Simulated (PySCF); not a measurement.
Several orderings of computed values.

All species are isolated and taken at one optimised geometry (atoms past krypton carry core potentials, spin–orbit coupling is left out); the electronic structure was computed with PySCF and density fitting.

Dipoles, sizes and rotational constants follow the conformer. The torsions of the flexible species, by atom-mapped SMILES:
- `[CH3:1][C:2]([CH3:3])([CH3:4])[C:5]([NH2:6])=[O:7]`: C1–C2–C5–N6 -62°, H–N6–C5–C2 180°, H–N6–C5–C2 0°
- `[CH2:1]=[CH:2][C:3](=[CH2:4])[CH:5]([Cl:6])[Cl:7]`: C1–C2–C3–C4 180°, C2–C3–C5–Cl6 63°
- `[CH3:1][N:2]([CH3:3])[c:4]1[cH:5][cH:6][n:7]([SiH3:8])[cH:9]1`: C1–N2–C4–C5 -27°

(1) Rank by HOMO energy, highest first (wB97X-D/def2-SVPD at PBE0-D3(BJ)/def2-SVP geometries).
A. `C1[Se]C[C@@H](C)C=1`
B. `[H][Sn]([H])([H])[NH]C(C)(C)C`
C. `[SiH2]1[SiH2][SiH2][SiH2][SiH2][SiH2]1`
D. `C[S](C)->[Cu][F]`
E. `CC(C)(C)C(=O)N`

(2) Give the two extremes of that set in hartree.

(3) Rank by HOMO–LUMO gap, highest first (wB97X-D/def2-SVPD at PBE0-D3(BJ)/def2-SVP geometries).
A. `C=CC(=C)C(Cl)Cl`
B. `C[C@H]1C=C[Se]C1`
C. `C[S](C)->[Cu][F]`
D. `CC(C(N)=O)(C)C`
E. `[H][Sn]([H])([H])[NH]C(C)(C)C`
F. `[SiH2]1[SiH2][SiH2][SiH2][SiH2][SiH2]1`
G. `CN(C)c1ccn([SiH3])c1`

(4) By how much do the two ends of that ranking differ?

(5) Rank by static isotropic polarisability, highest first (wB97X-D/def2-SVPD at PBE0-D3(BJ)/def2-SVP geometries).
A. `C[S](C)->[Cu][F]`
B. `[Se]1C=C[C@@H](C1)C`
C. `CN(C)c1ccn([SiH3])c1`
D. `C=CC(=C)C(Cl)Cl`
E. `CC(C)([NH][SnH3])C`
F. `[SiH2]1[SiH2][SiH2][SiH2][SiH2][SiH2]1`
G. `CC(C)(C)C(N)=O`

(6) Give the two extremes of that set as polarisability volumes in Å³.

(7) Rank by dipole moment, highest first (wB97X-D/def2-SVPD at PBE0-D3(BJ)/def2-SVP geometries).
A. `C(Cl)(C(=C)C=C)Cl`
B. `C[S](C)->[Cu][F]`
C. `C[C@H]1C=C[Se]C1`
D. `N(c1cn(cc1)[SiH3])(C)C`
E. `CC(C)(C)C(=O)N`
F. `[SiH2]1[SiH2][SiH2][SiH2][SiH2][SiH2]1`

(8) By how much do the two ends of that ranking differ?

(9) Rank by lowest triplet excitation (Tamm–Dancoff), highest first (TDA wB97X-D/def2-SVPD at PBE0-D3(BJ)/def2-SVP geometries).
A. `C=CC(=C)C(Cl)Cl`
B. `CC(C)(C)C(N)=O`
C. `[SiH2]1[SiH2][SiH2][SiH2][SiH2][SiH2]1`
D. `C[S](C)->[Cu][F]`
E. `[H][Sn]([H])([H])[NH]C(C)(C)C`
F. `CN(c1ccn([SiH3])c1)C`

(10) By how much do the two ends of that ranking differ?

(11) Rank by smallest rotational constant, highest first (PBE0-D3(BJ)/def2-SVP).
A. `CC(C)(C)C(N)=O`
B. `CN(C)c1ccn([SiH3])c1`
C. `C=C(C=C)C(Cl)Cl`
D. `C[S](C)->[Cu][F]`

(12) By how much do the two ends of that ranking differ?

## Answers

(1) A (-7.54 eV), B (-8.31 eV), D (-8.66 eV), E (-9.16 eV), C (-9.53 eV).

(2) `[SiH2]1[SiH2][SiH2][SiH2][SiH2][SiH2]1`: -0.350 Eh; `C[C@H]1C=C[Se]C1`: -0.277 Eh.

(3) D (11.20 eV), F (10.40 eV), E (9.85 eV), C (9.74 eV), A (9.29 eV), B (9.02 eV), G (8.92 eV).

(4) By 2.28 eV, between `CC(C)(C)C(N)=O` and `CN(C)c1ccn([SiH3])c1`.

(5) F (177.9 au), C (116.0 au), E (99.5 au), D (90.8 au), B (85.2 au), G (72.5 au), A (66.0 au).

(6) `C[S](C)->[Cu][F]`: 9.77 Å³; `[SiH2]1[SiH2][SiH2][SiH2][SiH2][SiH2]1`: 26.37 Å³.

(7) B (8.20 D), E (3.75 D), A (2.05 D), C (1.72 D), D (0.57 D), F (0.00 D).

(8) By 8.20 D, between `C[S](C)->[Cu][F]` and `[SiH2]1[SiH2][SiH2][SiH2][SiH2][SiH2]1`.

(9) C (5.69 eV), B (5.25 eV), E (5.10 eV), D (4.62 eV), F (3.95 eV), A (3.26 eV).

(10) By 2.43 eV, between `[SiH2]1[SiH2][SiH2][SiH2][SiH2][SiH2]1` and `C=CC(=C)C(Cl)Cl`.

(11) A (1.975 GHz), C (1.355 GHz), D (1.257 GHz), B (0.626 GHz).

(12) By 1.349 GHz, between `CC(C)(C)C(N)=O` and `CN(C)c1ccn([SiH3])c1`.

The pairwise dispersion term of wB97X-D wasn't added to the energies; at a given geometry it leaves orbitals and properties as they are.

Wall times with 11 to 21 atoms in the input: PBE0-D3(BJ)/def2-SVP geometry optimisation (4 runs), 48 s to 6.2 min each; TDDFT wB97X-D/def2-SVPD (7 runs), 44 s to 6.1 min each. They ran on one thread of various AMD EPYC, Arm Neoverse and Intel Xeon processors (where recorded). This isn't a like-for-like benchmark. Some hosts were shared, so the times are rough.
